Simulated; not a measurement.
The gadolinium ion Gd2+, configuration [Xe] 4f7 5d1.

Method: Dirac Kohn-Sham, BP86, spin-unpolarised, spherical densities, point nucleus; open shells fill j = l - 1/2 first; computed with a radial shooting solver on a logarithmic mesh with Libxc functionals.

Energy parts (hartree):
total: -11281.0999
kinetic: 12303.8407
electron-nucleus: -27682.4164
Hartree: 4348.6116
exchange-correlation: -251.1359

Orbitals (lengths in bohr, moments of r in powers of bohr):
orbital  occ.  eigenvalue (hartree)      <r>
1s1/2       2             -1840.141  0.02190
2s1/2       2             -304.0752  0.09274
2p1/2       2             -288.7469  0.07745
2p3/2       4             -263.1631  0.08429
3s1/2       2             -67.79114   0.2440
3p1/2       2             -61.15064   0.2336
3p3/2       4             -55.90335   0.2467
3d3/2       4             -44.44039   0.2187
3d5/2       6             -43.29746   0.2228
4s1/2       2             -14.05065   0.5528
4p1/2       2             -11.46612   0.5648
4p3/2       4             -10.29841   0.5943
4d3/2       4              -6.04218   0.6302
4d5/2       6              -5.83117   0.6407
4f5/2       6              -0.83392   0.8573
4f7/2       1              -0.80620   0.8695
5s1/2       2              -2.32953    1.333
5p1/2       2              -1.61808    1.491
5p3/2       4              -1.45721    1.582
5d3/2       1              -0.56519    2.325
5d5/2       0              -0.55186    2.371

The highest occupied level is 5d3/2 at -15.380 eV. For comparison, the ionisation energy in NIST's Atomic Spectra Database is 20.54 eV (semi-empirical). In exact Kohn-Sham theory the highest level is minus the ionisation energy, but local and semilocal functionals leave it too shallow, through self-interaction and a potential that decays too fast; potentials with the right tail come closer. The density falls to 0.001 e/bohr^3 at r = 3.68 bohr. Summed over all electrons, <r^2> = 42.35 bohr^2, which gives a Langevin (diamagnetic) susceptibility term of -33.5 x 10^-6 cm^3/mol.

Beside tabulated values, note that spin-unpolarised runs miss the spin-polarisation part of the exchange energy of open shells.

Cost: the run behind this took 0.25 s on one thread (processor not recorded).
